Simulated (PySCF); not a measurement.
**Frontier orbitals and the lowest excitations**

Species: (Me)3Zr-O-SiH3, C₃H₁₂OSiZr (singlet state).
Geometry (PBE0-D3(BJ)/def2-SVP, Å), atoms numbered from 1 in this order:
```xyz
18
C3H12OSiZr angstrom
Zr     0.060    0.182   -0.330
C      0.974   -1.228   -1.783
C     -1.844    0.931   -1.197
C      1.435    1.907   -0.091
O     -0.248   -0.700    1.367
Si    -0.530   -1.462    2.816
H      2.055   -1.366   -1.596
H      0.867   -0.829   -2.810
H      0.506   -2.228   -1.769
H     -2.153    1.887   -0.735
H     -2.684    0.223   -1.082
H     -1.715    1.116   -2.280
H      1.177    2.690   -0.830
H      1.410    2.376    0.909
H      2.480    1.602   -0.288
H      0.762   -1.920    3.409
H     -1.195   -0.519    3.764
H     -1.415   -2.646    2.603
```

Level of theory: PySCF 2.14.0, density-fitted response routines, TDDFT wB97X-D/def2-SVPD, vertical, gas phase, core orbitals frozen in the response, def2 core potentials past Kr. Spin–orbit coupling is left out.

Kohn–Sham orbitals with the atoms that hold most of them (Löwdin shares over 4%, at most four atoms):

| orbital | ε (eV) | atoms |
| --- | --- | --- |
| LUMO+2 | 1.27 | Zr1 46%, Si6 11% |
| LUMO+1 | 0.98 | Zr1 70%, C4 7%, C3 5%, C2 4% |
| LUMO | 0.93 | Zr1 69%, C2 7%, C3 6%, C4 4% |
| HOMO | -9.35 | C4 31%, Zr1 27%, C3 19% |
| HOMO-1 | -9.36 | C2 32%, Zr1 27%, C3 16% |
| HOMO-2 | -9.73 | C2 19%, C4 19%, C3 18%, Zr1 17% |
| HOMO-3 | -10.87 | O5 33%, Si6 25%, H18 20%, H17 11% |

Question: How does S1 compare with the orbital gap of 10.28 eV?

Answer: S1 is at 4.81 eV (f = 0.0000), 5.47 eV below the gap, made of HOMO-1/HOMO→LUMO (≥55%), HOMO-1/HOMO→LUMO+1 (≥40%). 

Question: One configuration dominates each of S5 and S6. Which, and how do the shares of the two leading atoms of either orbital change from the occupied to the empty one?

Answer: 
- S5 (5.57 eV, f 0.0068), HOMO-2→LUMO (90%): C2 19% → 7%, C4 19% → 4%, Zr1 17% → 69%; the Löwdin share of zirconium is 17% in HOMO-2 and 69% in LUMO
- S6 (5.60 eV, f 0.0062), HOMO-2→LUMO+1 (90%): C2 19% → 4%, C4 19% → 7%, Zr1 17% → 70%; the Löwdin share of zirconium is 17% in HOMO-2 and 70% in LUMO+1

Orbitals of the list HOMO-3 to LUMO+2 that lie within 0.01 eV of each other are written together with a slash and their weights summed (≥ marks a lower bound); for degenerate orbitals outside that list single weights are arbitrary.

Run time: the TDDFT wB97X-D/def2-SVPD run behind this (18 atoms in its input) took 76 s on one thread of Arm Neoverse V2, with a peak memory of 1.2 GiB. The host was shared with other jobs, which can slow a run.
